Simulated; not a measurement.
The numbers below are computed, except where a source is named.
All-electron atom: Nd2+ in [Xe] 4f4.

Code: a radial shooting solver on a logarithmic mesh with Libxc functionals. Model: scalar-relativistic Kohn-Sham, PBE, spin-polarised, spherical densities, finite nucleus; open shells are filled with parallel spins first (spin-orbit coupling, left out, can overturn this in heavy ions); Fermi nuclear charge, rms radius 4.9123 fm.

Energy parts (eV):
total: -261853.71
kinetic: 278665.59
electron-nucleus: -635226.56
Hartree: 100747.36
exchange-correlation: -6040.10

Orbitals (lengths in bohr, moments of r in powers of bohr):
| orbital | occ. | eigenvalue (eV) | <1/r> |
|---|---|---|---|
| 1s down | 1 | -43410.30 | 66.04 |
| 1s up | 1 | -43410.30 | 66.04 |
| 2s up | 1 | -7031.859 | 15.26 |
| 2s down | 1 | -7031.851 | 15.26 |
| 2p up | 3 | -6287.759 | 14.39 |
| 2p down | 3 | -6287.755 | 14.39 |
| 3s up | 1 | -1535.654 | 5.561 |
| 3s down | 1 | -1534.592 | 5.564 |
| 3p up | 3 | -1300.935 | 5.255 |
| 3p down | 3 | -1299.879 | 5.258 |
| 3d up | 5 | -975.1228 | 4.986 |
| 3d down | 5 | -974.3069 | 4.989 |
| 4s up | 1 | -316.5656 | 2.325 |
| 4s down | 1 | -313.6624 | 2.326 |
| 4p up | 3 | -239.7264 | 2.142 |
| 4p down | 3 | -236.7989 | 2.143 |
| 4d up | 5 | -130.4851 | 1.871 |
| 4d down | 5 | -127.5302 | 1.872 |
| 5s up | 1 | -54.1330 | 0.9022 |
| 5s down | 1 | -52.2539 | 0.8904 |
| 5p up | 3 | -35.5308 | 0.7648 |
| 5p down | 3 | -34.0848 | 0.7512 |
| 4f up | 4 | -15.4798 | 1.266 |
| 5d up | 0 | -13.8337 | 0.4973 |
| 6s up | 0 | -13.5519 | 0.3476 |
| 5d down | 0 | -13.1343 | 0.4828 |
| 6s down | 0 | -13.0957 | 0.3448 |
| 4f down | 0 | -12.9221 | 1.229 |
| 6p up | 0 | -9.7576 | 0.2876 |

The highest occupied level is 4f up at -15.480 eV. The electron density at the nucleus is 4.724e+05 e/bohr^3 (large components only). For comparison, the ionisation energy in NIST's Atomic Spectra Database is 22.09 eV (semi-empirical). In exact Kohn-Sham theory the highest level is minus the ionisation energy, but local and semilocal functionals leave it too shallow, through self-interaction and a potential that decays too fast; potentials with the right tail come closer. The density falls to 0.001 e/bohr^3 at r = 3.59 bohr.

Timing: the run behind this took 0.28 s of wall time on one thread of Intel Xeon Platinum 8375C. The host was shared, so the time is rough.
